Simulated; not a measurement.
Results of a calculation; reference values are marked as such.
Question: The mean radii <r> (bohr) of the occupied orbitals of an atom or ion are listed with their occupations. Code: a radial shooting solver on a logarithmic mesh with Libxc functionals. Model: scalar-relativistic Kohn-Sham, BLYP, spin-unpolarised, spherical densities, point nucleus.

| orbital | occ. | <r> |
|---|---|---|
| 1s | 2 | 0.01257 |
| 2s | 2 | 0.05275 |
| 2p | 6 | 0.04999 |
| 3s | 2 | 0.1363 |
| 3p | 6 | 0.1419 |
| 3d | 10 | 0.1295 |
| 4s | 2 | 0.2935 |
| 4p | 6 | 0.3188 |
| 4d | 10 | 0.3298 |
| 4f | 14 | 0.3214 |
| 5s | 2 | 0.6003 |
| 5p | 6 | 0.6791 |
| 5d | 10 | 0.7876 |
| 6s | 2 | 1.314 |
| 6p | 6 | 1.640 |
| 5f | 8 | 1.174 |
| 7s | 1 | 3.364 |
| 7p | 1 | 4.562 |

Name the element and its charge.

Answer: Z = 97, berkelium, charge +1: Bk+ in [Rn] 5f8 7s1 7p1. The 1s radius gives Z: for a bare nucleus <r> = (2 gamma + 1)/(2Z) with gamma = sqrt(1 - (Z/c)^2), 0.01244 bohr for Z = 97, and screening makes it slightly larger (0.01257 here). The occupations add up to 96, and the charge is Z minus that.

Cost: the run behind this needed 0.23 s on one thread (processor not recorded).
